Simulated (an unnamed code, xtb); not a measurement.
One start relaxed at several levels (xtb for GFN2-xTB, else the unnamed code in def2-TZVP; correlated levels with the program's default frozen cores; the unnamed code runs restricted): hydrogen selenide (intended: SMILES [SeH2]), every atom displaced at random, sigma 0.10 A.

```xyz
3

Se    -0.6417     0.1922     0.1562
H      0.3853    -0.9346     0.7312
H      0.2564     0.7424    -0.8874
```
Charge 0, spin multiplicity 1.

Bonds are judged by distance (1.2 times the sum of covalent radii, 1.32 for bridging hydrogen, 1.5 where pieces are held stiffly; atoms across a flat four-ring of two O, N, S or halogen bridges, and doubly bridged s-block atoms, are not joined).

| level | first stationary point | lowering from it (kcal/mol) | final structure | point group | Se–H bonds (Å) | lowest mode (cm⁻¹) | rough cost (core-s, shared machine) |
|---|---|---|---|---|---|---|---|
| GFN2-xTB | minimum | 0.0 | same bonds | C2v | 1.437 | 988 | - |
| HF | minimum | 0.0 | same bonds | C2v | 1.454 | 1162 | 9 |
| r2SCAN0 | minimum | 0.0 | same bonds | C2v | 1.459 | 1084 | 20 |
| MP2 | minimum | 0.0 | same bonds | C2v | 1.458 | 1089 | 20 |
| CCSD(T) | minimum | 0.0 | same bonds | C2v | ___ | ___ | 90 |

Task: Estimate the withheld CCSD(T) entries.

Result: 
- CCSD(T), Se–H bonds (Å): 1.466
- CCSD(T), lowest mode (cm⁻¹): 1079
